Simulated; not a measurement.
Ionisation ladder of tellurium, from Te I to Te XXII. Each ion is in the ground configuration listed by NIST, and IE = E(next ion) - E(this ion). Method: scalar-relativistic Kohn-Sham, PBE, spin-polarised, spherical densities, finite nucleus; open shells are filled with parallel spins first (spin-orbit coupling, left out, can overturn this in heavy ions); Fermi nuclear charge, rms radius 4.7423 fm; computed with a radial shooting solver on a logarithmic mesh with Libxc functionals.

species       configuration  E (hartree)  IE, Delta-SCF (eV)  -e(HOMO) (eV)     HOMO  <r> HOMO (bohr)  IE, NIST (eV)    kind  error (eV)
Te I      [Kr] 4d10 5s2 5p4  -6794.29625               8.646          5.199  5p down             2.71          9.010    exp.      -0.364
Te II     [Kr] 4d10 5s2 5p3  -6793.97850              18.738         14.531    5p up             2.46           18.6    exp.      +0.138
Te III    [Kr] 4d10 5s2 5p2  -6793.28991              27.536         23.057    5p up             2.33          27.84    exp.      -0.304
Te IV     [Kr] 4d10 5s2 5p1  -6792.27800              36.748         32.097    5p up             2.23         37.416    exp.      -0.667
Te V          [Kr] 4d10 5s2  -6790.92751              58.775         53.237       5s             1.87             59    exp.      -0.525
Te VI         [Kr] 4d10 5s1  -6788.76755              71.460         65.675    5s up             1.81             69  theory      +2.360
Te VII            [Kr] 4d10  -6786.14143              124.36         113.74       4d            0.945          124.2    exp.        +0.2
Te VIII            [Kr] 4d9  -6781.57119              146.20         135.18  4d down            0.922            143  theory        +3.2
Te IX              [Kr] 4d8  -6776.19828              168.81         157.42  4d down            0.902            167  theory        +1.8
Te X               [Kr] 4d7  -6769.99474              192.09         180.39  4d down            0.883            191  theory        +1.0
Te XI              [Kr] 4d6  -6762.93539              215.99         204.00  4d down            0.865            215  theory        +1.0
Te XII             [Kr] 4d5  -6754.99793              247.67         234.94    4d up            0.845            245  theory        +2.7
Te XIII            [Kr] 4d4  -6745.89622              273.67         260.63    4d up            0.829            272  theory        +1.7
Te XIV             [Kr] 4d3  -6735.83901              300.27         286.95    4d up            0.814            299  theory        +1.3
Te XV              [Kr] 4d2  -6724.80412              327.43         313.84    4d up            0.800            328  theory        -0.6
Te XVI             [Kr] 4d1  -6712.77111              355.09         341.27    4d up            0.787            354  theory        +1.1
Te XVII                [Kr]  -6699.72178              466.08         451.52       4p            0.735            461  theory        +5.1
Te XVIII  [Ar] 3d10 4s2 4p5  -6682.59361              495.56         480.99  4p down            0.727            491  theory        +4.6
Te XIX    [Ar] 3d10 4s2 4p4  -6664.38219              524.92         510.44  4p down            0.719            522  theory        +2.9
Te XX     [Ar] 3d10 4s2 4p3  -6645.09185              563.61         548.30    4p up            0.711            555  theory        +8.6
Te XXI    [Ar] 3d10 4s2 4p2  -6624.37950              594.57         579.29    4p up            0.703            599  theory        -4.4
Te XXII   [Ar] 3d10 4s2 4p1  -6602.52939              625.34         610.19    4p up            0.696            633  theory        -7.7

Reference values: NIST Atomic Spectra Database (exp. = measured, semi-emp. = semi-empirical, theory = theoretical value adopted there). Errors are taken from the NIST values before rounding. The ionisation energy per charge of the ion left behind rises most, in proportion, at Te VII ([Kr] 4d10), from 11.910 to 17.766 eV. Against the entries that are not theoretical the mean signed error is -1.2 % and the largest -4.0 %. Open shells are spherical and high-spin; term and fine-structure splittings are not resolved. Spin-orbit splitting is averaged out at the scalar-relativistic level.

Cost: 23 timed runs behind this needed 0.13 to 2.9 s of wall time each (median 0.17 s), on one thread (processor not recorded).
